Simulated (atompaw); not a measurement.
Which change was made? (Am, PAW (atompaw))

- Element: americium
- Generator: atompaw 4.2.0.5
- Type: PAW
- Functional: PBE
- Relativity: scalar-relativistic
- Frozen core: [Xe] 4f14 5d10
- Valence charge: 17
- Reference configuration: 5f7 6s2 6p6 6d0 7s1.5 7p0.5
- Partial waves: 6s (bound): rc 2.15 bohr; 7s (bound): rc 2.80 bohr; 6p (bound): rc 3.00 bohr; 7p (bound): rc 2.80 bohr; 6d (bound, empty): rc 3.00 bohr; 6d channel at 1.65 Ry: rc 3.00 bohr; 5f (bound): rc 1.80 bohr; 5f channel at 0.95 Ry: rc 3.00 bohr
- Local potential: vpsmatchnc scheme with l = 4 at 1 Ry, radius 2.95 bohr
- Core correction: smooth core density matched at 1.50 bohr
- Augmentation charge: sinc compensation charge, radius 2.60 bohr; PAW radius 3.00 bohr; waves and projectors: modrrkj vanderbiltortho

Cutoffs, loose and tight: the cutoffs (Ry, on a coarse ladder) from which the occupation-weighted sum of valence levels, in a spherical-Bessel basis at the reference potential, stays within 10 and 1 mRy of its value at 400 Ry. They see the waves, projectors and local potential, not the compensation charge or the core.

The base gives: outcome: generated; cutoff, loose: 50 Ry; cutoff, tight: 80 Ry; bound ghosts: p.

(1) After one change the result is: outcome: generated; cutoff, loose: 25 Ry; cutoff, tight: 40 Ry; bound ghosts: s, p. Which change was it?
A. all radii scaled by about 1.13 (s 2.42, p 3.40, d 3.40, f 2.04 bohr); local potential vpsmatchnc scheme with l = 4 at 1 Ry, radius 3.34 bohr; augmentation sinc compensation charge, radius 2.94 bohr; PAW radius 3.40 bohr; waves and projectors: modrrkj vanderbiltortho; core correction smooth core density matched at 1.70 bohr
B. all radii scaled by about 1.30 (s 2.80, p 3.90, d 3.90, f 2.34 bohr); local potential vpsmatchnc scheme with l = 4 at 1 Ry, radius 3.82 bohr; augmentation sinc compensation charge, radius 3.38 bohr; PAW radius 3.90 bohr; waves and projectors: modrrkj vanderbiltortho; core correction smooth core density matched at 1.94 bohr
C. all radii scaled by about 0.86 (s 1.84, p 2.58, d 2.58, f 1.54 bohr); local potential vpsmatchnc scheme with l = 4 at 1 Ry, radius 2.54 bohr; augmentation sinc compensation charge, radius 2.24 bohr; PAW radius 2.58 bohr; waves and projectors: modrrkj vanderbiltortho; core correction smooth core density matched at 1.28 bohr
D. all radii scaled by about 0.78 (s 1.68, p 2.34, d 2.34, f 1.40 bohr); local potential vpsmatchnc scheme with l = 4 at 1 Ry, radius 2.30 bohr; augmentation sinc compensation charge, radius 2.02 bohr; PAW radius 2.34 bohr; waves and projectors: modrrkj vanderbiltortho; core correction smooth core density matched at 1.16 bohr

Results:

(1) B. The others give: all radii scaled by about 0.78 (s 1.68, p 2.34, d 2.34, f 1.40 bohr); local potential vpsmatchnc scheme with l = 4 at 1 Ry, radius 2.30 bohr; augmentation sinc compensation charge, radius 2.02 bohr; PAW radius 2.34 bohr; waves and projectors: modrrkj vanderbiltortho; core correction smooth core density matched at 1.16 bohr → outcome: failed: atompaw: The overlap operator has at least one negative eigenvalue! | all radii scaled by about 1.13 (s 2.42, p 3.40, d 3.40, f 2.04 bohr); local potential vpsmatchnc scheme with l = 4 at 1 Ry, radius 3.34 bohr; augmentation sinc compensation charge, radius 2.94 bohr; PAW radius 3.40 bohr; waves and projectors: modrrkj vanderbiltortho; core correction smooth core density matched at 1.70 bohr → outcome: generated; cutoff, loose: 35 Ry; cutoff, tight: 60 Ry; bound ghosts: p | all radii scaled by about 0.86 (s 1.84, p 2.58, d 2.58, f 1.54 bohr); local potential vpsmatchnc scheme with l = 4 at 1 Ry, radius 2.54 bohr; augmentation sinc compensation charge, radius 2.24 bohr; PAW radius 2.58 bohr; waves and projectors: modrrkj vanderbiltortho; core correction smooth core density matched at 1.28 bohr → outcome: generated; cutoff, loose: 70 Ry; cutoff, tight: 120 Ry; bound ghosts: p.

Cost: 5 timed runs behind this (1 unconverged or failed) lasted 16 to 18 s of wall time each (median 17 s), on one thread (processor not recorded).
